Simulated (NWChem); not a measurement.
AlH$_{3}$SOCl$_{2}$; SMILES of its parts S.[OH][Al]([Cl])[Cl]

```xyz
8

Al     0.2295     0.1369    -0.4321
Cl    -0.0584     2.0842     0.3801
Cl     1.8356    -0.9884     0.3982
O     -0.2400    -0.1613    -2.0611
H      0.2805     0.1874    -2.7959
S     -1.7290    -1.0739     0.5331
H     -2.6516    -0.5104    -0.2763
H     -1.6039    -2.1752    -0.2385
```
Atoms are numbered in this order, from 1.

All runs: NWChem. The geometry was optimised at B3LYP/6-31G* (spherical d). GIAO values for the isolated, static molecule; σ is the absolute isotropic shielding, δ = σ(reference) − σ with the isolated reference molecule computed at the same levels (1H: tetramethylsilane, 17O: water).

| level | σ Al1 (ppm) | σ Cl2 (ppm) | σ Cl3 (ppm) | δ O4 (ppm) | σ S6 (ppm) | δ H7 (ppm) | δ H8 (ppm) |
|---|---|---|---|---|---|---|---|
| PBE/pcSseg-1 | ___ | 913.5 | 912.6 | ___ | ___ | 2.83 | 2.83 |
| LDA (Slater exchange, VWN5)/pcSseg-1 | 430.0 | 893.1 | 892.1 | 73.7 | 650.0 | 2.97 | 2.96 |
| PBE0/pcSseg-1 | 461.6 | 943.1 | 942.2 | 50.2 | 660.2 | 3.02 | 3.02 |
| KT2/pcSseg-1 | 462.9 | 917.1 | 916.3 | 60.1 | 666.5 | 2.86 | 2.85 |

**Question.** Fill in the missing entries.

**Answer.** 
- PBE/pcSseg-1, σ Al1 (ppm): 447.7
- PBE/pcSseg-1, δ O4 (ppm): 61.5
- PBE/pcSseg-1, σ S6 (ppm): 644.9
